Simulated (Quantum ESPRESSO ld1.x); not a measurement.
Neutral neptunium, configuration [Rn] 5f4 6d1 7s2 (the NIST ground configuration).

All-electron calculation, scalar-relativistic Kohn-Sham, LDA (Slater exchange, Perdew-Zunger correlation), spin-polarised, spherical densities, point nucleus, Latter tail correction; open shells are filled with parallel spins first. Program: ld1.x of Quantum ESPRESSO 7.5.

Energy parts (eV):
| part | energy |
|---|---|
| electron-nucleus | -1985870.5 |
| Hartree | 290626.3 |
| exchange-correlation | -12710.5 |

Orbitals (lengths in bohr, moments of r in powers of bohr; <r^-3> diverges for s and p1/2; r(90%) holds 90 % of the orbital's charge):
\begin{tabular}{lrrrrr}
orbital & occ. & eigenvalue (eV) & <r^-3> & r(90%) & <r^2> \\ \hline
1s up & 1 & -119143 & - & 0.0249 & 0.0002535 \\
1s down & 1 & -119143 & - & 0.0249 & 0.0002535 \\
2s up & 1 & -22371.4 & - & 0.0881 & 0.003784 \\
2s down & 1 & -22371.4 & - & 0.0881 & 0.003784 \\
2p up & 3 & -18508.2 & 49740 & 0.0863 & 0.003407 \\
2p down & 3 & -18508.2 & 49740 & 0.0862 & 0.003407 \\
3s up & 1 & -5669.67 & - & 0.214 & 0.02425 \\
3s down & 1 & -5669.31 & - & 0.214 & 0.02425 \\
3p up & 3 & -4600.98 & 12110 & 0.224 & 0.02613 \\
3p down & 3 & -4600.60 & 12120 & 0.224 & 0.02613 \\
3d up & 5 & -3691.64 & 1333 & 0.211 & 0.02177 \\
3d down & 5 & -3691.33 & 1333 & 0.211 & 0.02177 \\
4s up & 1 & -1454.78 & - & 0.450 & 0.1117 \\
4s down & 1 & -1454.50 & - & 0.450 & 0.1117 \\
4p up & 3 & -1105.99 & 3206 & 0.490 & 0.1310 \\
4p down & 3 & -1105.73 & 3205 & 0.490 & 0.1310 \\
4d up & 5 & -761.386 & 322.0 & 0.521 & 0.1427 \\
4d down & 5 & -761.101 & 322.0 & 0.521 & 0.1427 \\
4f up & 7 & -397.828 & 72.29 & 0.538 & 0.1412 \\
4f down & 7 & -397.432 & 72.30 & 0.537 & 0.1411 \\
5s up & 1 & -327.234 & - & 0.921 & 0.4759 \\
5s down & 1 & -325.969 & - & 0.919 & 0.4746 \\
5p up & 3 & -218.605 & 771.1 & 1.05 & 0.6078 \\
5p down & 3 & -216.997 & 775.4 & 1.04 & 0.6056 \\
5d up & 5 & -106.140 & 63.20 & 1.25 & 0.8449 \\
5d down & 5 & -104.185 & 63.67 & 1.25 & 0.8415 \\
5f up & 4 & -5.9554 & 6.238 & 2.27 & 2.438 \\
5f down & 0 & -3.9130 & 6.091 & 2.37 & 2.683 \\
6s up & 1 & -51.7696 & - & 2.03 & 2.290 \\
6s down & 1 & -49.6597 & - & 2.04 & 2.309 \\
6p up & 3 & -25.5643 & 125.4 & 2.56 & 3.540 \\
6p down & 3 & -23.8020 & 121.9 & 2.59 & 3.615 \\
6d up & 1 & -3.5145 & 3.807 & 5.50 & 13.83 \\
6d down & 0 & -2.7355 & 2.843 & 6.86 & 20.17 \\
7s up & 1 & -5.4788 & - & 6.18 & 19.48 \\
7s down & 1 & -5.0083 & - & 6.59 & 21.89 \\
\end{tabular}

The highest occupied level is 6d up at -3.515 eV. The configuration is held as typed, so some empty levels lie below it. The density falls to 0.001 e/bohr^3 at r = 5.40 bohr.

Time and hardware: the run behind this took 2.7 s of wall time on one thread (processor not recorded).
